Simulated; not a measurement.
All-electron atom: the mercury ion Hg4+ in [Xe] 4f14 5d8. Calculated with a radial shooting solver on a logarithmic mesh with Libxc functionals: Dirac Kohn-Sham, PBE, spin-unpolarised, spherical densities, point nucleus; open shells fill j = l - 1/2 first.

Normalised radial functions P(r) = r R(r) (large component), r in bohr:

r          4f5/2    5p1/2    6s1/2
0.003239  0.0000   0.0371   0.0746
0.005069  0.0000   0.0631   0.0882
0.007934  0.0001   0.1073   0.0901
0.01242   0.0004   0.1763   0.0654
0.01944   0.0018   0.2634  -0.0002
0.03042   0.0082   0.3188  -0.0945
0.04723   0.0337   0.2273  -0.1404
0.07393   0.1243  -0.1104  -0.0259
0.1157    0.3756  -0.4424   0.1800
0.1811    0.8622  -0.1206   0.0856
0.2835    1.3792   0.6086  -0.2654
0.4437    1.4175   0.1943  -0.0323
0.6945    0.8816  -0.9989   0.4384
1.087     0.3063  -1.0425  -0.0499
1.701     0.0498  -0.3414  -0.7787
2.663     0.0027  -0.0332  -0.6035
4.135     0.0000  -0.0006  -0.1333
6.471     0.0000  0.0000  -0.0054

4f5/2: eigenvalue -148.74 eV, 0 radial nodes, <r> = 0.479 bohr, 90 % of the charge inside 0.766 bohr. 5p1/2: eigenvalue -129.84 eV, 3 radial nodes at r = 0.0656, 0.194, 0.477 bohr, <r> = 0.964 bohr, 90 % of the charge inside 1.39 bohr. 6s1/2 (empty): eigenvalue -45.677 eV, 5 radial nodes at r = 0.0194, 0.0781, 0.201, 0.455, 1.06 bohr, <r> = 2.12 bohr, 90 % of the charge inside 3.00 bohr.

The calculation behind this took 0.18 s on one thread (processor not recorded).
